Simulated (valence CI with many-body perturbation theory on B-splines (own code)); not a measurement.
## Ds45+: calculated level list

Method: valence CI with perturbative core correlation (CI+MBPT): five valence electrons over a frozen Dirac-Fock core [Kr] 4d10 4f14, a basis of 11 s, 11 p, 10 d, 8 f, 5 g, 2 h functions for each j, with the one-electron correlation potential Σ1, the two-electron term Σ2, the three-electron term Σ3, Breit, model QED; selected CI, second order for the rest, scaled by the run's own slope (own B-spline code, finite nucleus).

No measured spectrum was set against this ion. As an estimate, large intervals hold to a few tenths of a per cent, small ones and those within an open d or f shell to about a per cent. The list stops below the first excitations out of the core. The start configuration was taken from a lighter ion of the sequence.

Levels 1 to 9 of 9, with energies above the lowest level, (5s^2 5p1/2^2 5p3/2) J=3/2. "Leading %" is the weight of the configuration and term that name the level; weights of strongly mixed levels are sums over their largest components and can fall short. In the jj column 3d3/2^4 stands for four electrons in 3d with j = 3/2. Lifetimes count E1, E2, E3, M1 and M2 decay at the calculated energies, and are blank where another channel may lead or the interval is too uncertain; long ones can be off by a factor of two.

```tsv
No.	Configuration	Term	J	E (eV)	Leading %	Leading jj	Lifetime
1	5s²5p³	²P°	3/2	0.00	49	5s^2 5p1/2^2 5p3/2 (100 %)	
2	5s²5p²5d	²D	3/2	163.08	42	5s^2 5p1/2^2 5d3/2 (100 %)	18.5 ps
3	5s²5p²5d	²D	5/2	209.18	35	5s^2 5p1/2^2 5d5/2 (99 %)	1.35 ps
4	5s²5p³	⁴S°	3/2	231.42	55	5s^2 5p1/2 5p3/2^2 (100 %)	8.78 ns
5	5s²5p³	²D°	5/2	235.68	100	5s^2 5p1/2 5p3/2^2 (100 %)	16.0 ns
6	5s²5p³	²P°	1/2	241.64	100	5s^2 5p1/2 5p3/2^2 (100 %)	11.0 ns
7	5s5p⁴	⁴P	5/2	339.66	68	5s 5p1/2^2 5p3/2^2 (97 %)	1.41 ps
8	5s5p⁴	²S	1/2	352.45	63	5s 5p1/2^2 5p3/2^2 (96 %)	591 fs
9	5s5p⁴	²P	3/2	353.32	49	5s 5p1/2^2 5p3/2^2 (94 %)	289 fs
```

The ionisation energy to 5s²5p² ³P0 of the next ion comes out as 1843.8 eV. All 9 levels together are meant to be complete up to 355.36 eV.

The calculation behind this took 2.3 min of wall time on one thread of Arm Neoverse V1. The host was shared with other jobs, which can slow a run.
